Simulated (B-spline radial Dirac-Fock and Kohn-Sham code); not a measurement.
X-ray emission lines of At⁷³⁺

System: astatine as At⁷³⁺, configuration [Ne] 3s2.

Model: Dirac-Fock ΔSCF + Breit + QED. Program: a radial finite-basis atomic code. A line energy is the difference of two single-hole energies; the list is a selection of electric-dipole transitions between resolved j subshells. The model has no electron correlation.

```csv
line,energy (eV),wavelength (Å)
Kα1,81930.9,0.15133
Kα2,79280.2,0.15639
Lη,13621.5,0.91021
Lℓ,10970.8,1.1301
```

Values without a named source are computed, but for edge energies of neutral atoms, which are taken from tables.
